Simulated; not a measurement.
C$_{3}$H$_{9}$NSi, singlet: a nudged elastic band.

in.yaml

```yaml
crystal:
  periodic: [false, false, false]
  atoms:
    - {symbol: Si, position_ang: [-0.582086, -0.128558, 1.490854]}
    - {symbol: C, position_ang: [-0.418878, -1.968289, 1.233641]}
    - {symbol: H, position_ang: [-1.470943, 0.487683, 0.465576]}
    - {symbol: H, position_ang: [-1.157255, 0.184943, 2.828475]}
    - {symbol: H, position_ang: [0.740708, 0.552225, 1.401530]}
    - {symbol: N, position_ang: [0.856053, -0.782597, -1.892189]}
    - {symbol: C, position_ang: [0.758353, 0.361997, -1.861166]}
    - {symbol: C, position_ang: [0.632563, 1.803842, -1.813108]}
    - {symbol: H, position_ang: [0.004548, -2.171143, 0.247995]}
    - {symbol: H, position_ang: [-1.393931, -2.455827, 1.301520]}
    - {symbol: H, position_ang: [0.234683, -2.407336, 1.990693]}
    - {symbol: H, position_ang: [-0.413516, 2.090081, -1.931077]}
    - {symbol: H, position_ang: [0.990478, 2.173349, -0.850925]}
    - {symbol: H, position_ang: [1.219226, 2.259732, -2.611918]}
basis:
  gaussian: {orbitals: def2-SVP}
hamiltonian: {xc: pbe0, dispersion: d4}
neb:
  images: 3
  climbing: true
  max_iterations: 40
  initial_path: idpp
  spring: 1.0
  final_atoms:
    - {symbol: Si, position_ang: [-1.897691, 0.344452, 1.243939]}
    - {symbol: C, position_ang: [0.967317, -1.041680, 0.273533]}
    - {symbol: H, position_ang: [-3.218502, 0.065843, 0.624749]}
    - {symbol: H, position_ang: [-1.572439, -0.795145, 2.157867]}
    - {symbol: H, position_ang: [-1.992285, 1.574842, 2.070320]}
    - {symbol: N, position_ang: [-0.786680, 0.664889, -0.032965]}
    - {symbol: C, position_ang: [0.300842, 0.131135, -0.392763]}
    - {symbol: C, position_ang: [1.036405, 0.674795, -1.584117]}
    - {symbol: H, position_ang: [1.084548, -1.861031, -0.442079]}
    - {symbol: H, position_ang: [1.975171, -0.765128, 0.597328]}
    - {symbol: H, position_ang: [0.403955, -1.399934, 1.133543]}
    - {symbol: H, position_ang: [0.491991, 1.512943, -2.014011]}
    - {symbol: H, position_ang: [2.040898, 0.999714, -1.294910]}
    - {symbol: H, position_ang: [1.166467, -0.105598, -2.340533]}
```

Run by:

```bash
dft run in.yaml --threads 8 --pin off --events-out ev --progress --plain --max-ram 19148MiB
```

Output of the program:

```
Functional definition: PBE0
  name "PBE0"
  cite "Adamo & Barone, J. Chem. Phys. 110, 6158 (1999) doi:10.1063/1.478522"
  cite "Perdew, Burke & Ernzerhof, Phys. Rev. Lett. 77, 3865 (1996) doi:10.1103/PhysRevLett.77.3865"
  parent pbe
  parameter a = 0.25
  parameter kappa = 0.804
  parameter beta = 0.06672455060314922
  exchange = (1 - a)*pbe_x(kappa = kappa, mu = beta*pi^2/3) + a*exact_x
  correlation = pbe_c(beta = beta)
1322 factors; integrals over basis functions are off by at most 4.7e-4 eV
mean field evaluation 1: about -12602.2533 eV, gradient 5.6e1 eV
mean field evaluation 2: about -12597.9704 eV, gradient 7.0e1 eV
mean field evaluation 4: about -12609.6584 eV, gradient 3.2e0 eV
mean field evaluation 8: about -12609.7204 eV, gradient 6.7e-2 eV
mean field -12609.72036347 eV, -463.3986761821 hartree, gradient 2.4e-5 eV, S^2 0.000000; 0 other end points of the search recorded, 0 dependent functions left out
the calculation of the forces begins
reference -12609.72039407 eV, -463.3986773065 hartree; 24, 24 occupied and 95, 95 virtual orbitals, 1322 factors
1322 factors; integrals over basis functions are off by at most 9.9e-4 eV
mean field evaluation 16: about -12602.9440 eV, gradient 5.6e1 eV
mean field -12610.35484896 eV, -463.4219930938 hartree, gradient 2.8e-5 eV, S^2 0.000000; 0 other end points of the search recorded, 0 dependent functions left out
the calculation of the forces begins
reference -12610.35488021 eV, -463.4219942422 hartree; 24, 24 occupied and 95, 95 virtual orbitals, 1322 factors
WARN: NEB end point (image 0): max|allowed force component| = 1.028e0 eV/Å (the criterion of neb.relax_end_points is 1.000e-2). That is over neb.f_tol: it is no minimum, so the barrier can be far off. Relax it first
WARN: NEB end point (image 4): max|allowed force component| = 2.916e-1 eV/Å (the criterion of neb.relax_end_points is 1.000e-2). That is over neb.f_tol: it is no minimum, so the barrier can be far off. Relax it first
1322 factors; integrals over basis functions are off by at most 6.0e-4 eV
mean field evaluation 32: about -12600.6550 eV, gradient 5.5e1 eV
mean field -12608.23468553 eV, -463.3440785249 hartree, gradient 2.3e-5 eV, S^2 0.000000; 0 other end points of the search recorded, 0 dependent functions left out
the calculation of the forces begins
reference -12608.23471600 eV, -463.3440796447 hartree; 24, 24 occupied and 95, 95 virtual orbitals, 1322 factors
1322 factors; integrals over basis functions are off by at most 7.7e-4 eV
mean field evaluation 64: about -12606.3499 eV, gradient 5.4e-5 eV
mean field -12606.34993093 eV, -463.2748150710 hartree, gradient 5.4e-5 eV, S^2 0.000000; 0 other end points of the search recorded, 0 dependent functions left out
the calculation of the forces begins
reference -12606.34996124 eV, -463.2748161848 hartree; 24, 24 occupied and 95, 95 virtual orbitals, 1322 factors
1322 factors; integrals over basis functions are off by at most 7.6e-4 eV
mean field -12603.90344782 eV, -463.1849084748 hartree, gradient 2.3e-5 eV, S^2 0.000000; 2 other end points of the search recorded, 0 dependent functions left out
the calculation of the forces begins
reference -12603.90347782 eV, -463.1849095771 hartree; 24, 24 occupied and 95, 95 virtual orbitals, 1322 factors
NEB iter   1: max|band force component| = 5.931e0 eV/Å  barrier→ = 5.7730 eV  barrier← = 6.4456 eV  Δτ_max = 0.2000 Å  (156 SCF iters)
NEB iter   2: max|band force component| = 2.766e0 eV/Å  barrier→ = 4.1685 eV  barrier← = 4.8411 eV  Δτ_max = 0.2000 Å  (94 SCF iters)
NEB iter   3: max|band force component| = 3.738e0 eV/Å  barrier→ = 3.2018 eV  barrier← = 3.8744 eV  Δτ_max = 0.1017 Å  (96 SCF iters)
NEB iter   4: max|band force component| = 2.438e0 eV/Å  barrier→ = 2.1771 eV  barrier← = 2.8497 eV  Δτ_max = 0.1009 Å  (89 SCF iters)
NEB iter   5: max|band force component| = 1.046e0 eV/Å  barrier→ = 1.6898 eV  barrier← = 2.3624 eV  Δτ_max = 0.2000 Å  (90 SCF iters)
NEB iter   6: max|band force component| = 2.732e0 eV/Å  barrier→ = 1.3522 eV  barrier← = 2.0248 eV  Δτ_max = 0.1013 Å  (87 SCF iters)
NEB iter   7: max|band force component| = 8.134e-1 eV/Å  barrier→ = 1.0845 eV  barrier← = 1.7571 eV  Δτ_max = 0.2000 Å  (90 SCF iters)
NEB iter   8: max|band force component| = 5.623e-1 eV/Å  barrier→ = 0.9303 eV  barrier← = 1.6029 eV  Δτ_max = 0.1998 Å  (87 SCF iters)
NEB iter   9: max|band force component| = 6.281e-1 eV/Å  barrier→ = 0.7034 eV  barrier← = 1.3760 eV  Δτ_max = 0.1001 Å  (87 SCF iters)
NEB iter  10: max|band force component| = 6.697e-1 eV/Å  barrier→ = 0.6263 eV  barrier← = 1.2989 eV  CI = image 3  Δτ_max = 0.1802 Å  (87 SCF iters)
NEB iter  11: max|band force component| = 4.155e0 eV/Å  barrier→ = 1.3939 eV  barrier← = 2.0665 eV  CI = image 3  Δτ_max = 0.1001 Å  (95 SCF iters)
NEB iter  12: max|band force component| = 4.262e0 eV/Å  barrier→ = 1.5766 eV  barrier← = 2.2492 eV  CI = image 3  Δτ_max = 0.1967 Å  (89 SCF iters)
NEB iter  13: max|band force component| = 4.074e0 eV/Å  barrier→ = 1.8471 eV  barrier← = 2.5197 eV  CI = image 3  Δτ_max = 0.2000 Å  (88 SCF iters)
NEB iter  14: max|band force component| = 3.863e0 eV/Å  barrier→ = 2.2120 eV  barrier← = 2.8846 eV  CI = image 3  Δτ_max = 0.1977 Å  (90 SCF iters)
NEB iter  15: max|band force component| = 3.678e0 eV/Å  barrier→ = 2.4582 eV  barrier← = 3.1308 eV  CI = image 3  Δτ_max = 0.1997 Å  (89 SCF iters)
NEB iter  16: max|band force component| = 3.472e0 eV/Å  barrier→ = 2.6007 eV  barrier← = 3.2733 eV  CI = image 3  Δτ_max = 0.1974 Å  (89 SCF iters)
NEB iter  17: max|band force component| = 3.214e0 eV/Å  barrier→ = 2.3438 eV  barrier← = 3.0164 eV  CI = image 3  Δτ_max = 0.1985 Å  (87 SCF iters)
NEB iter  18: max|band force component| = 2.853e0 eV/Å  barrier→ = 1.7847 eV  barrier← = 2.4573 eV  CI = image 3  Δτ_max = 0.1976 Å  (86 SCF iters)
NEB iter  19: max|band force component| = 2.491e0 eV/Å  barrier→ = 1.2608 eV  barrier← = 1.9334 eV  CI = image 3  Δτ_max = 0.1983 Å  (87 SCF iters)
NEB iter  20: max|band force component| = 2.101e0 eV/Å  barrier→ = 0.8793 eV  barrier← = 1.5519 eV  CI = image 3  Δτ_max = 0.1982 Å  (86 SCF iters)
NEB iter  21: max|band force component| = 1.723e0 eV/Å  barrier→ = 0.7475 eV  barrier← = 1.4201 eV  CI = image 3  Δτ_max = 0.1948 Å  (85 SCF iters)
NEB iter  22: max|band force component| = 1.307e0 eV/Å  barrier→ = 0.2101 eV  barrier← = 0.8827 eV  CI = image 3  Δτ_max = 0.1995 Å  (89 SCF iters)
NEB iter  23: max|band force component| = 2.214e0 eV/Å  barrier→ = 0.7476 eV  barrier← = 1.4202 eV  CI = image 3  Δτ_max = 0.0999 Å  (91 SCF iters)
NEB iter  24: max|band force component| = 2.060e0 eV/Å  barrier→ = 0.5862 eV  barrier← = 1.2588 eV  CI = image 3  Δτ_max = 0.1997 Å  (89 SCF iters)
NEB iter  25: max|band force component| = 2.324e0 eV/Å  barrier→ = 0.3247 eV  barrier← = 0.9973 eV  CI = image 3  Δτ_max = 0.1997 Å  (87 SCF iters)
NEB iter  26: max|band force component| = 3.254e0 eV/Å  barrier→ = 0.3963 eV  barrier← = 1.0689 eV  CI = image 3  Δτ_max = 0.1991 Å  (87 SCF iters)
NEB iter  27: max|band force component| = 3.477e0 eV/Å  barrier→ = 0.2703 eV  barrier← = 0.9429 eV  CI = image 3  Δτ_max = 0.1987 Å  (90 SCF iters)
NEB iter  28: max|band force component| = 3.623e0 eV/Å  barrier→ = 0.1953 eV  barrier← = 0.8679 eV  CI = image 3  Δτ_max = 0.2000 Å  (86 SCF iters)
NEB iter  29: max|band force component| = 3.627e0 eV/Å  barrier→ = 0.0771 eV  barrier← = 0.7497 eV  CI = image 2  Δτ_max = 0.2000 Å  (89 SCF iters)
NEB iter  30: max|band force component| = 1.239e0 eV/Å  barrier→ = 0.0717 eV  barrier← = 0.7443 eV  CI = image 2  Δτ_max = 0.1499 Å  (91 SCF iters)
NEB iter  31: max|band force component| = 4.672e-1 eV/Å  barrier→ = 0.0659 eV  barrier← = 0.7385 eV  CI = image 2  Δτ_max = 0.1994 Å  (87 SCF iters)
NEB iter  32: max|band force component| = 3.748e-1 eV/Å  barrier→ = 0.0889 eV  barrier← = 0.7615 eV  CI = image 2  Δτ_max = 0.1995 Å  (87 SCF iters)
NEB iter  33: max|band force component| = 5.459e-1 eV/Å  barrier→ = 0.1460 eV  barrier← = 0.8186 eV  CI = image 2  Δτ_max = 0.0999 Å  (88 SCF iters)
NEB iter  34: max|band force component| = 4.915e-1 eV/Å  barrier→ = 0.1625 eV  barrier← = 0.8351 eV  CI = image 2  Δτ_max = 0.2000 Å  (82 SCF iters)
NEB iter  35: max|band force component| = 4.909e-1 eV/Å  barrier→ = 0.1833 eV  barrier← = 0.8559 eV  CI = image 2  Δτ_max = 0.1997 Å  (86 SCF iters)
NEB iter  36: max|band force component| = 5.106e-1 eV/Å  barrier→ = 0.2109 eV  barrier← = 0.8835 eV  CI = image 2  Δτ_max = 0.2000 Å  (88 SCF iters)
NEB iter  37: max|band force component| = 5.135e-1 eV/Å  barrier→ = 0.2242 eV  barrier← = 0.8968 eV  CI = image 2  Δτ_max = 0.1999 Å  (87 SCF iters)
NEB iter  38: max|band force component| = 4.700e-1 eV/Å  barrier→ = 0.1971 eV  barrier← = 0.8697 eV  CI = image 2  Δτ_max = 0.1997 Å  (88 SCF iters)
NEB iter  39: max|band force component| = 4.337e-1 eV/Å  barrier→ = 0.1742 eV  barrier← = 0.8468 eV  CI = image 2  Δτ_max = 0.1999 Å  (88 SCF iters)
NEB iter  40: max|band force component| = 4.476e-1 eV/Å  barrier→ = 0.1813 eV  barrier← = 0.8539 eV  CI = image 2  Δτ_max = 0.1998 Å  (89 SCF iters)
Error: NEB band did not converge after 40 iterations: max|band force component| = 4.48e-1 eV/Å (threshold 5.0e-2); raise `neb.max_iterations` in a new run, which can start from the last band evaluated (`neb.initial_path`, with `crystal.atoms` and `neb.final_atoms` set to its first and last images), add images, or start from endpoints closer to local minima. Where this run's directory can be resumed (`checkpoint.write`), a resume goes on for up to `neb.max_iterations` more; to start a new run from the last band, take its images' positions from the `neb_iteration` event of iteration 40 (`data.images[].positions_ang`), in the event stream of the run that computed that iteration (not this run's, if it was resumed behind it). With `checkpoint.write`, `steps/00-neb/state/checkpoint.json` in the run directory holds the last saved band, under `neb.evaluated.images[].positions_ang` (a band under a hybrid functional on support functions is neither saved nor resumed: `neb.initial_path` says where its path is): check the last entry of `neb.iterations` there, which is earlier than 40 if that iteration was not saved or its write failed. If the band's step has no `state` directory and holds `state.next`, a write was cut short, and the file is under `state.next` instead (behind a loss of power it can be under `state.prev`)
a run's events are kept only if it was started with --events-out <file>, and are in that file

[the SCF lines of later steps are left out]
```

Hardware: 8 CPU threads of an Intel Xeon Platinum 8488C, shared host. Wall time 98 s; peak host memory 0.65 GiB.


The run did not converge within its limit.